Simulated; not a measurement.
Q: Excited configurations of Ac2+: one electron is placed in a higher orbital outside [Rn]. The ground configuration is [Rn] 7s1. All-electron calculation, non-relativistic Kohn-Sham, PBEsol, spin-polarised, spherical densities, point nucleus; open shells are filled with parallel spins first (spin-orbit coupling, left out, can overturn this in heavy ions); relativity is left out, which matters for an element this heavy. Program: a radial shooting solver on a logarithmic mesh with Libxc functionals. Excitation = E - E(ground); binding = E(ion) - E, where the ion is the core of charge +3; n* = 3/sqrt(2 binding) in atomic units, and the quantum defect is n - n*.

outer orbital  excitation (eV)  binding (eV)     n*  quantum defect  eigenvalue (eV)  <r> (bohr)
5f                      -4.038        20.079  2.469           2.531          -14.062       1.624
6d                      -2.358        18.399  2.580           3.420          -14.630       2.795
6f                       8.236         7.805  3.961           2.039           -6.316       5.967
7p                       3.032        13.009  3.068           3.932          -11.088       4.658
7d                       7.084         8.957  3.697           3.303           -7.578       6.253

Estimate the row for 7f.

A: excitation (eV) 10.836; binding (eV) 5.205; n* 4.850; quantum defect 2.150; eigenvalue (eV) -4.339; <r> (bohr) 10.19. The Delta-SCF ionisation energy is 16.041 eV (NIST Atomic Spectra Database: 17.44 eV, semi-empirical). Self-interaction in the functional shifts the binding energies and quantum defects, so they are the method's values and not measured ones. Relativity is left out here, which matters for elements this heavy. A negative excitation energy means that this level of theory puts the configuration below the NIST ground configuration.

Run times: 8 timed runs behind this took 0.25 to 0.3 s of wall time each (median 0.28 s), on one thread (processor not recorded).
